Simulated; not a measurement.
```yaml
crystal:
  periodic: [false, false, false]
  atoms:
    - {symbol: Cs, position_ang: [-1.863936, -1.807230, -5.098830]}
    - {symbol: Cl, position_ang: [-1.615135, -1.628253, -1.744592]}
    - {symbol: Cs, position_ang: [-1.813987, -1.798154, 1.645328]}
    - {symbol: Cl, position_ang: [-1.460627, -1.511598, 4.997006]}
    - {symbol: Cl, position_ang: [-1.463174, 1.515281, -4.995137]}
    - {symbol: Cs, position_ang: [-1.811536, 1.802726, -1.643018]}
    - {symbol: Cl, position_ang: [-1.608806, 1.632308, 1.746644]}
    - {symbol: Cs, position_ang: [-1.852880, 1.811907, 5.101201]}
    - {symbol: Cl, position_ang: [1.456853, -1.515871, -4.996812]}
    - {symbol: Cs, position_ang: [1.809405, -1.802915, -1.645104]}
    - {symbol: Cl, position_ang: [1.610982, -1.632124, 1.744781]}
    - {symbol: Cs, position_ang: [1.859430, -1.811304, 5.099024]}
    - {symbol: Cs, position_ang: [1.857485, 1.806632, -5.101403]}
    - {symbol: Cl, position_ang: [1.612893, 1.628072, -1.746840]}
    - {symbol: Cs, position_ang: [1.816008, 1.798344, 1.642796]}
    - {symbol: Cl, position_ang: [1.467043, 1.512192, 4.994956]}
basis:
  gaussian: {orbitals: def2-TZVP, initial_orbitals: start.molden}
total_charge: 1
magnetization: {spin_polarized: true, initial_magnetization: 1}
hamiltonian: {xc: pbe0, dispersion: d4}
scf: {omitted_lower_state_checks: [starts]}
output: {orbitals: {seedname: orbitals}}
```

The file start.molden holds the orbitals of an earlier run on this structure, at another level or in another basis.

```sh
$ dft run in.yaml --threads 4 --pin off --events-out ev --progress --plain --max-ram 6963MiB
```

(1) Does this run fit into the memory that it is given?

## Answers

(1) No. It has 528 basis functions, and the program plans for 12 GiB where 7 GiB are given.

Cost: the PBE0-D4/def2-TZVP single point behind this (16 atoms in its input) lasted 21 s of wall time on 4 threads of Arm Neoverse V1. The host was shared with other jobs. The program was a development build.
